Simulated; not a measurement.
Q: Calculated with a radial shooting solver on a logarithmic mesh with Libxc functionals: non-relativistic Kohn-Sham, PBE, spin-unpolarised, spherical densities, point nucleus. Response by self-consistent Sternheimer equations with the Hartree and adiabatic LDA kernel. For heavy and open-shell atoms this level of theory can miss by tens of per cent. Rank K, Tm+, Lr+, Ca+, Tc2+, Te, Ba, Md (NIST ground configurations) by static dipole polarisability, largest first.

A: Ba 285.5, K 284.9, Md 224.8, Lr+ 96.51, Tm+ 80.85, Ca+ 69.71, Te 42.15, Tc2+ 9.281 bohr^3.

Timing: 8 timed runs behind this needed 0.27 to 3.9 s of wall time each (median 0.65 s), on one thread (processor not recorded).
